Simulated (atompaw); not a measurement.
## What one change does to a pseudopotential (Cm (Z = 96), PAW (atompaw))

atompaw 4.2.0.5 input, output lines left out:

```
Cm 96
GGA-PBE scalarrelativistic loggrid 2001 logderivrange -6 5 276
7 7 6 5 0 0
7 1 0
6 2 1.5
5 3 6.5
0 0 0
c
c
c
c
c
v
v
c
c
c
c
v
v
c
c
c
v
c
v
3
2.85 2.65 2.05 1.80
n
n
y
1
n
y
3.8
n
modrrkj vanderbiltortho sinc
bessel
1.70
2.85
1.85
2.75
2.85
2.85
1.60
1.60
```

All-electron outer shells of the reference configuration (PBE, scalar-relativistic, ld1.x):

```
shell  level (eV)  outermost node (bohr)  outermost maximum (bohr)
   5p     -250.06                   0.38                      0.65
   5d     -123.48                   0.40                      0.73
   6s      -57.69                   0.71                      1.23
   6p      -27.17                   0.82                      1.47
   5f       -8.68                   0.40                      0.91
   7s       -4.75                   1.59                      3.19
   6d       -2.45                   0.98                      2.19
   7p       -1.16                   2.03                      4.70
```

Change: all radii scaled by about 1.15 (s 1.94, p 2.12, d 3.26, f 1.84 bohr); local potential bessel scheme, radius 2.36 bohr; augmentation sinc compensation charge, radius 3.04 bohr; PAW radius 3.26 bohr; waves and projectors: modrrkj vanderbiltortho; core correction smooth core density matched at 2.06 bohr.

Cutoffs: the cutoffs (Ry, on a coarse ladder) from which the occupation-weighted sum of valence levels, in a spherical-Bessel basis at the reference potential, stays within 10 and 1 mRy of its value at 400 Ry; they do not see the model core or the augmentation charge, which bear on the density cutoff.

Question: What does the change do?

Answer: The potential gets softer (70 Ry and 110 Ry → 50 Ry and 80 Ry); neither file shows a bound ghost. A larger radius leaves more room for a smooth pseudo-wave, so fewer plane waves are needed.

```csv
quantity,base,changed
"cutoff, loose",70 Ry,50 Ry
"cutoff, tight",110 Ry,80 Ry
loose cutoff by channel (10 mRy a level),"s 10 Ry, p 12 Ry, d 8 Ry, f 45 Ry","s 10 Ry, p 12 Ry, d 6 Ry, f 35 Ry"
bound ghosts,none,none
lowest overlap eigenvalue by channel,"s 0.54, p 0.67, d 1.00, f 1.00","s 0.58, p 0.70, d 1.00, f 1.00"
```

 The cutoffs see the waves, projectors and local potential, not the compensation charge or the core.

Two timed runs behind this took 16 s of wall time each, on one thread (processor not recorded).
